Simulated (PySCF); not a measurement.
PySCF input file for C₂H₈OSi₃, SMILES O[Si@H]1C=C[Si@@H]1[SiH3], PBE/def2-TZVP. Coordinates come from a B3LYP-D3(BJ)/def2-SVP optimisation. The structure was generated by enumeration; whether it is a known compound was not checked. One conformer was computed; it need not be the lowest.

```python
import numpy as np
from pyscf import gto, scf, dft, lo
from pyscf.data import radii
from pyscf.prop.polarizability import rks as pol

mol = gto.M(
    atom='''
    O     1.14848609    2.50536996   -1.12124960
    Si    0.46076489    0.98080370   -1.09639339
    C     1.59513349   -0.53142105   -1.11783099
    C     1.26422788   -1.21622232    0.00824103
    Si   -0.06128374   -0.17458398    0.89708189
    Si   -2.13223577   -1.24585055    1.19155894
    H     1.79396480    2.69938123   -0.43106660
    H    -0.53423819    1.03115467   -2.20115484
    H     2.33794098   -0.89241089   -1.84273846
    H     1.69831497   -2.19195898    0.26682647
    H     0.40211434    0.39618276    2.20218209
    H    -3.14845903   -0.28221929    1.71203691
    H    -2.60588552   -1.77572336   -0.12194593
    H    -2.02924452   -2.38667429    2.15193299
    ''',
    basis='def2-TZVP',
    charge=0,
    spin=0,
    max_memory=1600,
    verbose=4,
)
mf = dft.RKS(mol, xc='pbe').density_fit(auxbasis='def2-universal-jkfit')
mf.grids.level = 3
mf.conv_tol = 1e-10
mf.max_cycle = 100
mf.kernel()
mf.analyze()

# [left out here: the lines that compute and print the populations, bond orders and multipoles]
```

Program output:

```
PySCF version 2.14.0

[INPUT] verbose = 4
[INPUT] num. atoms = 14
[INPUT] num. electrons = 70
[INPUT] charge = 0
[INPUT] spin (= nelec alpha-beta = 2S) = 0
[INPUT] symmetry False subgroup None
[INPUT] Mole.unit = angstrom
[INPUT] Symbol           X                Y                Z      unit          X                Y                Z       unit  Magmom
[INPUT]  1 O      1.148486090000   2.505369960000  -1.121249600000 AA    2.170324167973   4.734463065113  -2.118854661278 Bohr   0.0
[INPUT]  2 Si     0.460764890000   0.980803700000  -1.096393390000 AA    0.870719449915   1.853450374960  -2.071883231883 Bohr   0.0
[INPUT]  3 C      1.595133490000  -0.531421050000  -1.117830990000 AA    3.014365428222  -1.004240241329  -2.112394424651 Bohr   0.0
[INPUT]  4 C      1.264227880000  -1.216222320000   0.008241030000 AA    2.389044452240  -2.298327091383   0.015573289684 Bohr   0.0
[INPUT]  5 Si    -0.061283740000  -0.174583980000   0.897081890000 AA   -0.115809484489  -0.329915907937   1.695239083407 Bohr   0.0
[INPUT]  6 Si    -2.132235770000  -1.245850550000   1.191558940000 AA   -4.029341638301  -2.354316331639   2.251720057877 Bohr   0.0
[INPUT]  7 H      1.793964800000   2.699381230000  -0.431066600000 AA    3.390102149110   5.101091230492  -0.814597815447 Bohr   0.0
[INPUT]  8 H     -0.534238190000   1.031154670000  -2.201154840000 AA   -1.009563864383   1.948599918366  -4.159579805361 Bohr   0.0
[INPUT]  9 H      2.337940980000  -0.892410890000  -1.842738460000 AA    4.418068147597  -1.686412172679  -3.482271008603 Bohr   0.0
[INPUT] 10 H      1.698314970000  -2.191958980000   0.266826470000 AA    3.209350166549  -4.142202148481   0.504228951084 Bohr   0.0
[INPUT] 11 H      0.402114340000   0.396182760000   2.202182090000 AA    0.759885973360   0.748676911674   4.161521026522 Bohr   0.0
[INPUT] 12 H     -3.148459030000  -0.282219290000   1.712036910000 AA   -5.949725281114  -0.533317165169   3.235280875047 Bohr   0.0
[...]
pop of  0 O 3px           0.00509
pop of  0 O 3py           0.00463
pop of  0 O 3pz           0.00492
pop of  0 O 4px           0.00026
pop of  0 O 4py           0.00090
pop of  0 O 4pz           0.00027
pop of  0 O 3dxy          0.00201
pop of  0 O 3dyz          0.00184
pop of  0 O 3dz^2         0.00214
pop of  0 O 3dxz          0.00320
pop of  0 O 3dx2-y2       0.00217
pop of  0 O 4dxy          0.00033
pop of  0 O 4dyz          0.00025
pop of  0 O 4dz^2         0.00019
pop of  0 O 4dxz          0.00019
pop of  0 O 4dx2-y2       0.00028
pop of  0 O 4f-3          0.00015
pop of  0 O 4f-2          0.00018
pop of  0 O 4f-1          0.00008
pop of  0 O 4f+0          0.00006
pop of  0 O 4f+1          0.00029
pop of  0 O 4f+2          0.00016
pop of  0 O 4f+3          0.00021
pop of  1 Si 1s           1.99998
pop of  1 Si 2s           1.99957
pop of  1 Si 3s           1.05189
pop of  1 Si 4s           0.00392
pop of  1 Si 5s           0.00039
pop of  1 Si 2px          1.99979
pop of  1 Si 2py          1.99979
pop of  1 Si 2pz          1.99979
pop of  1 Si 3px          0.73359
pop of  1 Si 3py          0.52657
pop of  1 Si 3pz          0.86752
pop of  1 Si 4px          0.00682
pop of  1 Si 4py          0.01032
pop of  1 Si 4pz          0.00768
pop of  1 Si 5px          0.00078
pop of  1 Si 5py          0.00187
pop of  1 Si 5pz          0.00023
pop of  1 Si 6px          0.00010
pop of  1 Si 6py          0.00021
pop of  1 Si 6pz          0.00006
pop of  1 Si 3dxy         0.01012
pop of  1 Si 3dyz         0.00922
pop of  1 Si 3dz^2        0.00589
pop of  1 Si 3dxz         0.00889
pop of  1 Si 3dx2-y2      0.01069
pop of  1 Si 4dxy         0.00269
pop of  1 Si 4dyz         0.00151
pop of  1 Si 4dz^2        0.00200
pop of  1 Si 4dxz         0.00221
pop of  1 Si 4dx2-y2      0.00219
pop of  1 Si 4f-3         0.00060
pop of  1 Si 4f-2         0.00046
pop of  1 Si 4f-1         0.00060
pop of  1 Si 4f+0         0.00020
pop of  1 Si 4f+1         0.00069
pop of  1 Si 4f+2         0.00064
pop of  1 Si 4f+3         0.00078
pop of  2 C 1s            1.99986
pop of  2 C 2s            1.09824
pop of  2 C 3s            0.00304
pop of  2 C 4s            0.00177
pop of  2 C 5s            0.00023
pop of  2 C 2px           1.04668
pop of  2 C 2py           1.12042
pop of  2 C 2pz           1.04784
pop of  2 C 3px           0.00280
pop of  2 C 3py           0.00290
pop of  2 C 3pz           0.00292
pop of  2 C 4px           0.00060
pop of  2 C 4py           0.00084
pop of  2 C 4pz           0.00092
pop of  2 C 3dxy          0.00187
pop of  2 C 3dyz          0.00093
pop of  2 C 3dz^2         0.00124
pop of  2 C 3dxz          0.00161
pop of  2 C 3dx2-y2       0.00054
pop of  2 C 4dxy          0.00032
pop of  2 C 4dyz          0.00030
pop of  2 C 4dz^2         0.00008
pop of  2 C 4dxz          0.00035
pop of  2 C 4dx2-y2       0.00032
pop of  2 C 4f-3          0.00025
pop of  2 C 4f-2          0.00042
pop of  2 C 4f-1          0.00044
pop of  2 C 4f+0          0.00011
pop of  2 C 4f+1          0.00039
pop of  2 C 4f+2          0.00036
pop of  2 C 4f+3          0.00040
pop of  3 C 1s            1.99986
pop of  3 C 2s            1.08453
pop of  3 C 3s            0.00265
pop of  3 C 4s            0.00100
pop of  3 C 5s            0.00011
pop of  3 C 2px           1.02907
pop of  3 C 2py           1.07669
pop of  3 C 2pz           1.06621
pop of  3 C 3px           0.00291
pop of  3 C 3py           0.00254
pop of  3 C 3pz           0.00284
pop of  3 C 4px           0.00035
pop of  3 C 4py           0.00067
pop of  3 C 4pz           0.00081
pop of  3 C 3dxy          0.00160
pop of  3 C 3dyz          0.00120
pop of  3 C 3dz^2         0.00070
pop of  3 C 3dxz          0.00106
pop of  3 C 3dx2-y2       0.00077
pop of  3 C 4dxy          0.00031
pop of  3 C 4dyz          0.00016
pop of  3 C 4dz^2         0.00022
pop of  3 C 4dxz          0.00028
pop of  3 C 4dx2-y2       0.00028
pop of  3 C 4f-3          0.00028
pop of  3 C 4f-2          0.00042
pop of  3 C 4f-1          0.00038
pop of  3 C 4f+0          0.00018
pop of  3 C 4f+1          0.00021
pop of  3 C 4f+2          0.00027
pop of  3 C 4f+3          0.00048
pop of  4 Si 1s           1.99998
pop of  4 Si 2s           1.99957
pop of  4 Si 3s           1.15723
pop of  4 Si 4s           0.00245
pop of  4 Si 5s           0.00030
pop of  4 Si 2px          1.99978
pop of  4 Si 2py          1.99978
pop of  4 Si 2pz          1.99978
pop of  4 Si 3px          0.84095
pop of  4 Si 3py          0.85819
pop of  4 Si 3pz          0.91722
pop of  4 Si 4px          0.00534
pop of  4 Si 4py          0.00399
pop of  4 Si 4pz          0.00514
pop of  4 Si 5px          0.00035
pop of  4 Si 5py          0.00049
pop of  4 Si 5pz          0.00057
pop of  4 Si 6px          0.00007
pop of  4 Si 6py          0.00006
pop of  4 Si 6pz          0.00007
pop of  4 Si 3dxy         0.00495
pop of  4 Si 3dyz         0.00830
pop of  4 Si 3dz^2        0.00589
pop of  4 Si 3dxz         0.00264
pop of  4 Si 3dx2-y2      0.00405
pop of  4 Si 4dxy         0.00141
pop of  4 Si 4dyz         0.00114
pop of  4 Si 4dz^2        0.00160
pop of  4 Si 4dxz         0.00131
pop of  4 Si 4dx2-y2      0.00065
pop of  4 Si 4f-3         0.00058
pop of  4 Si 4f-2         0.00038
pop of  4 Si 4f-1         0.00100
pop of  4 Si 4f+0         0.00047
pop of  4 Si 4f+1         0.00061
pop of  4 Si 4f+2         0.00021
pop of  4 Si 4f+3         0.00033
pop of  5 Si 1s           1.99998
pop of  5 Si 2s           1.99955
pop of  5 Si 3s           1.13893
pop of  5 Si 4s           0.00291
pop of  5 Si 5s           0.00023
pop of  5 Si 2px          1.99978
pop of  5 Si 2py          1.99978
pop of  5 Si 2pz          1.99978
pop of  5 Si 3px          0.89832
pop of  5 Si 3py          0.87803
pop of  5 Si 3pz          0.86717
pop of  5 Si 4px          0.00674
pop of  5 Si 4py          0.00717
pop of  5 Si 4pz          0.00753
pop of  5 Si 5px          0.00021
pop of  5 Si 5py          0.00038
pop of  5 Si 5pz          0.00041
pop of  5 Si 6px          0.00005
pop of  5 Si 6py          0.00007
pop of  5 Si 6pz          0.00007
pop of  5 Si 3dxy         0.00581
pop of  5 Si 3dyz         0.00604
pop of  5 Si 3dz^2        0.00512
pop of  5 Si 3dxz         0.00179
pop of  5 Si 3dx2-y2      0.00241
pop of  5 Si 4dxy         0.00124
pop of  5 Si 4dyz         0.00181
pop of  5 Si 4dz^2        0.00066
pop of  5 Si 4dxz         0.00124
pop of  5 Si 4dx2-y2      0.00088
pop of  5 Si 4f-3         0.00064
pop of  5 Si 4f-2         0.00045
pop of  5 Si 4f-1         0.00056
pop of  5 Si 4f+0         0.00021
pop of  5 Si 4f+1         0.00030
pop of  5 Si 4f+2         0.00026
pop of  5 Si 4f+3         0.00019
pop of  6 H 1s            0.63569
pop of  6 H 2s            0.00654
pop of  6 H 3s            0.00609
pop of  6 H 2px           0.00115
pop of  6 H 2py           0.00131
pop of  6 H 2pz           0.00120
pop of  7 H 1s            1.08082
pop of  7 H 2s            0.00359
pop of  7 H 3s            0.00083
pop of  7 H 2px           0.00157
pop of  7 H 2py           0.00014
pop of  7 H 2pz           0.00208
pop of  8 H 1s            0.87001
pop of  8 H 2s            0.00450
pop of  8 H 3s            0.00274
pop of  8 H 2px           0.00039
pop of  8 H 2py           0.00019
pop of  8 H 2pz           0.00035
pop of  9 H 1s            0.87022
pop of  9 H 2s            0.00454
pop of  9 H 3s            0.00278
pop of  9 H 2px           0.00021
pop of  9 H 2py           0.00058
pop of  9 H 2pz           0.00015
pop of  10 H 1s           1.05749
pop of  10 H 2s           0.00307
pop of  10 H 3s           0.00064
pop of  10 H 2px          0.00036
pop of  10 H 2py          0.00037
pop of  10 H 2pz          0.00204
pop of  11 H 1s           1.05115
pop of  11 H 2s           0.00313
pop of  11 H 3s           0.00044
pop of  11 H 2px          0.00139
pop of  11 H 2py          0.00122
pop of  11 H 2pz          0.00036
pop of  12 H 1s           1.05321
pop of  12 H 2s           0.00313
pop of  12 H 3s           0.00045
pop of  12 H 2px          0.00031
pop of  12 H 2py          0.00038
pop of  12 H 2pz          0.00229
pop of  13 H 1s           1.05333
pop of  13 H 2s           0.00316
pop of  13 H 3s           0.00047
pop of  13 H 2px          0.00006
pop of  13 H 2py          0.00169
pop of  13 H 2pz          0.00120
 [note: PySCF takes these on meta-Lowdin orbitals]
 ** Mulliken atomic charges  **
charge of    0O =     -0.70920
charge of    1Si =      0.72975
charge of    2C =     -0.33899
charge of    3C =     -0.27904
charge of    4Si =      0.17317
charge of    5Si =      0.16331
charge of    6H =      0.34803
charge of    7H =     -0.08903
charge of    8H =      0.12182
charge of    9H =      0.12153
charge of   10H =     -0.06396
charge of   11H =     -0.05769
charge of   12H =     -0.05977
charge of   13H =     -0.05991
Dipole moment(X, Y, Z, Debye):  1.35280, -0.48325,  0.65559
Mulliken charges [-0.4784  0.3494 -0.2131 -0.1372  0.0183  0.012   0.3092 -0.0205  0.1089
  0.1118 -0.0202 -0.0133 -0.0119 -0.015 ] spin [0. 0. 0. 0. 0. 0. 0. 0. 0. 0. 0. 0. 0. 0.]
lowdin charges [-0.115   0.1149 -0.2546 -0.2473  0.1042  0.092   0.1756 -0.0237  0.1232
  0.1243 -0.016  -0.0253 -0.0247 -0.0276] spin [0. 0. 0. 0. 0. 0. 0. 0. 0. 0. 0. 0. 0. 0.]
meta_lowdin charges [-0.7092  0.7297 -0.339  -0.279   0.1732  0.1633  0.348  -0.089   0.1218
  0.1215 -0.064  -0.0577 -0.0598 -0.0599] spin [0. 0. 0. 0. 0. 0. 0. 0. 0. 0. 0. 0. 0. 0.]
IAO charges [-0.755   0.8508 -0.422  -0.3551  0.2308  0.2484  0.3654 -0.1178  0.1501
  0.1497 -0.0872 -0.0846 -0.0868 -0.0868] spin [0. 0. 0. 0. 0. 0. 0. 0. 0. 0. 0. 0. 0. 0.]
bond order O1-Si2: Mayer 1.217, Wiberg (Lowdin) 1.687
bond order Si2-C3: Mayer 0.928, Wiberg (Lowdin) 1.087
bond order Si2-C4: Mayer 0.105, Wiberg (Lowdin) 0.407
bond order C3-C4: Mayer 1.812, Wiberg (Lowdin) 2.035
bond order Si2-Si5: Mayer 0.889, Wiberg (Lowdin) 0.970
bond order C3-Si5: Mayer 0.092, Wiberg (Lowdin) 0.382
bond order C4-Si5: Mayer 0.939, Wiberg (Lowdin) 1.097
bond order Si5-Si6: Mayer 0.950, Wiberg (Lowdin) 1.149
bond order O1-H7: Mayer 0.882, Wiberg (Lowdin) 1.021
bond order Si2-H7: Mayer 0.034, Wiberg (Lowdin) 0.107
bond order Si2-H8: Mayer 0.911, Wiberg (Lowdin) 0.900
bond order C3-H9: Mayer 0.919, Wiberg (Lowdin) 0.865
bond order C4-H9: Mayer -0.001, Wiberg (Lowdin) 0.106
bond order C3-H10: Mayer 0.005, Wiberg (Lowdin) 0.105
bond order C4-H10: Mayer 0.913, Wiberg (Lowdin) 0.865
bond order Si5-H11: Mayer 0.903, Wiberg (Lowdin) 0.894
bond order Si6-H12: Mayer 0.936, Wiberg (Lowdin) 0.958
bond order Si6-H13: Mayer 0.939, Wiberg (Lowdin) 0.957
bond order Si6-H14: Mayer 0.931, Wiberg (Lowdin) 0.957
dipole / D [ 1.3528 -0.4832  0.6556] traceless quadrupole (Buckingham) / D A [[ 3.4873  0.2294  0.8169]
 [ 0.2294 -0.8432  5.4931]
 [ 0.8169  5.4931 -2.6441]]
ESP charges [-0.5951  0.4064 -0.2766 -0.1609 -0.0027  0.0822  0.4097 -0.0407  0.1505
  0.1419 -0.0218 -0.0335 -0.0362 -0.0234]
Isotropic polarizability 114.720583371
Polarizability anisotropy 8.16799121816
 [note: in bohr^3; PySCF takes this from the diagonal elements only, so it depends on the axes. The off-diagonal elements are large here (xy 10.1, xz -20.2, yz -15.8), and the true, rotation-invariant anisotropy is much larger]
```

The calculation finished and met its thresholds.

Cost: very roughly 2.6 core-minutes.
